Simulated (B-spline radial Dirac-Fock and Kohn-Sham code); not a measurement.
# Widths and yields of inner-shell holes in At⁴⁺

System: astatine as At⁴⁺, configuration [Xe] 4f14 5d10 6s2 6p1.

Model: one-electron (LDA, Dirac) transition rates at Dirac-Fock energies. Program: a radial B-spline solver.

Partial widths are in eV. Coster-Kronig decay leaves a hole in the same principal shell; its rates are the weakest part of the model, often 1.5 to 2.5 times too large and more for N holes. Holes without an open Auger channel, or with an unreliable SCF state, are not listed.

```
 hole  radiative   Auger  Coster-Kronig   total  fluorescence yield  lifetime (fs)
   1s       65.9    1.82              0    67.7               0.973        0.00973
   2s       1.63    2.12           11.2    14.9               0.110         0.0441
2p1/2       2.84    3.02          0.796    6.65               0.427         0.0990
2p3/2       2.45    4.18              0    6.64               0.370         0.0992
   3s     0.0687    1.41           17.6    19.0             0.00361         0.0346
3p1/2     0.0771    1.51           11.8    13.4             0.00574         0.0490
3p3/2     0.0840    1.99           9.04    11.1             0.00755         0.0592
3d3/2      0.105    2.72          0.177    3.00              0.0350          0.219
3d5/2     0.0982    2.88              0    2.98              0.0330          0.221
   4s    0.00309   0.295           12.3    12.6            0.000246         0.0524
4p1/2    0.00451   0.302           12.6    12.9            0.000349         0.0509
4p3/2    0.00311   0.335           7.73    8.07            0.000386         0.0816
4d3/2    0.00259   0.461           6.37    6.83            0.000379         0.0963
4d5/2    0.00212   0.524           5.74    6.27            0.000339          0.105
4f5/2   4.18e-05  0.0947              0  0.0948            0.000441           6.95
4f7/2   3.84e-05  0.0911              0  0.0911                   ?              ?
```

Task: What are the fluorescence yield and the lifetime of the 4f7/2 hole?

Result: The yield is the radiative width over the total, 0.000421, and the lifetime is ħ/Γ = 7.22 fs.

Values without a named source are computed, but for edge energies of neutral atoms, which are taken from tables.
